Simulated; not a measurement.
`C[SiH2][SiH](C)F` + `ClCC(Cl)CCl` → `C[SiH](F)[SiH2]Cl` + `CCC(Cl)CCl`  (formal exchange of groups at the Si–C bond)

Program: an electronic-structure code. Geometries: PBE0-D4/def2-TZVP. ΔE: electronic, gas phase. CCSD(T)/CBS adds triple-zeta CCSD(T) − MP2 to the extrapolated MP2 energy (def2 sets, frozen cores). Functionals use def2-TZVPP. Each species was taken in one conformer, which may not be the lowest.

Problem. Is it downhill or uphill in electronic energy at CCSD(T)/CBS, and by how much? (An estimate is asked.)

Solution. The program gave: Downhill: ΔE = -124.6 kJ/mol.

Problem. What do these levels give: PBE-D4, HF/def2-TZVPP, MP2/def2-TZVPP, HF/def2-QZVPP, MP2/CBS(def2), CCSD/CBS(def2)? (An estimate is asked.)

Solution. The program gave: PBE-D4 -116.4, HF/def2-TZVPP -134.2, MP2/def2-TZVPP -125.9, HF/def2-QZVPP -134.6, MP2/CBS(def2) -128.2, CCSD/CBS(def2) -126.8 kJ/mol.

Largest T1 diagnostic among the species: 0.011.

From PBE to PBE0 (25 % exact exchange), in def2-TZVPP and without D4, ΔE moves by −5.3 kJ/mol. In def2-TZVPP, CCSD(T) changes the Hartree–Fock value by +11.9 kJ/mol (the triples alone add +2.2 kJ/mol) and MP2 changes it by +8.3 kJ/mol.

Wall times of runs on species here: PBE0-D4/def2-TZVP vibrational analysis (3 runs), 1.8 to 2.7 min each. They ran on 2 to 4 threads of various AMD EPYC and Intel Xeon processors, plus one NVIDIA H100 GPU for one of the runs. Shared hosts and GPUs; development build.
